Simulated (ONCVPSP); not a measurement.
**PBE ONCV dataset for berkelium (Bk), scalar-relativistic all-electron reference.**

- Element: Bk (Z = 97)
- Generator: ONCVPSP 4.0.1
- Type: optimised norm-conserving Vanderbilt (ONCV)
- Functional: PBE
- Relativity: scalar-relativistic
- Frozen core: [Xe] 4f14 5d10 6s2
- Valence charge: 17
- Reference configuration: 5f8.5 6p6 6d0.5 7s2
- Partial waves: 7s: rc 3.20 bohr, ncon 4, nbas 7, qcut 1.8 1/bohr, 1 projector; 6p: rc 1.90 bohr, ncon 4, nbas 8, qcut 4.1 1/bohr, 2 projectors, debl 3.4 Ha; 6d: rc 3.80 bohr, ncon 4, nbas 9, qcut 4.7 1/bohr, 3 projectors, debl 2.2 Ha; 5f: rc 1.35 bohr, ncon 4, nbas 9, qcut 14.6 1/bohr, 2 projectors, debl 1.4 Ha
- Local potential: polynomial inside 1.15 bohr (lpopt 5, dvloc0 0 Ha)
- Core correction: Teter function, fcfact 5, rcfact 1.15

Poles of the logarithmic derivatives, all-electron (AE) and pseudo (PS). s: poles at 0.7, 3.9 (AE) and 0.6, 2.3 (PS) Ha. p: poles at 0.3 (AE) and 0.3 (PS) Ha. d: poles at 0.1, 1.6, 4.1 (AE) and 0.1, 1.6, 4.1 (PS) Ha. f: poles at 1.3 (AE) and 1.3 (PS) Ha. Test radii: s 3.24, p 1.93, d 3.86, f 1.37 bohr.

- Cutoffs needed: 70 Ha and 80 Ha (the cutoffs (Ha) at which the residual kinetic energy of the hardest occupied pseudo-wave falls to 1 and 0.1 mHa per electron)
- Ghost test: ghosts flagged at negative energy: s at -406.7 eV, s at -84.7 eV; GHOST(+) flagged for p at 36.1 eV, d at 114.5 eV; a true bound ghost makes a file unfit for plane-wave use
- Configuration tests: 1 of 4 tests not solved or not reliable
- rms error of d²Exc/dni dnj: 4.29 mHa without and 2.17 mHa with the model core

Timing: the ONCVPSP run behind this took 10 s of wall time on one thread (processor not recorded).
